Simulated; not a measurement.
Values are calculated unless marked as measured or tabulated.
Q: Coherent X-ray form factor from a spherical all-electron density. Level of theory: scalar-relativistic Kohn-Sham, BLYP, spin-polarised, spherical densities, finite nucleus; Fermi nuclear charge, rms radius of each element as measured or else 0.836 A^(1/3) + 0.57 fm (a radial shooting solver on a logarithmic mesh with Libxc functionals).

sin(theta)/lambda (1/angstrom)  f0 (electrons)
0.05                                    91.160
0.1                                     88.780
0.15                                    85.228
0.2                                     80.979
0.25                                    76.483
0.3                                     72.079
0.4                                     64.212
0.5                                     57.766
0.6                                     52.419
0.8                                     43.869
1                                       37.343
1.25                                    31.081
1.5                                     26.082
2                                       18.858

The species is in the configuration that NIST lists as its ground one. Which atom or ion scatters so?

A: The curium ion Cm4+, [Rn] 5f6. Extrapolating in s^2 from the first two rows gives f0(0) = 92.0, near the electron count 92; among species with that count, the fall with angle is slower the higher Z, and the table is that of Z = 96; from so few rows the species is fixed only to a neighbour or two.

The run behind this took 0.4 s of wall time on one thread (processor not recorded).
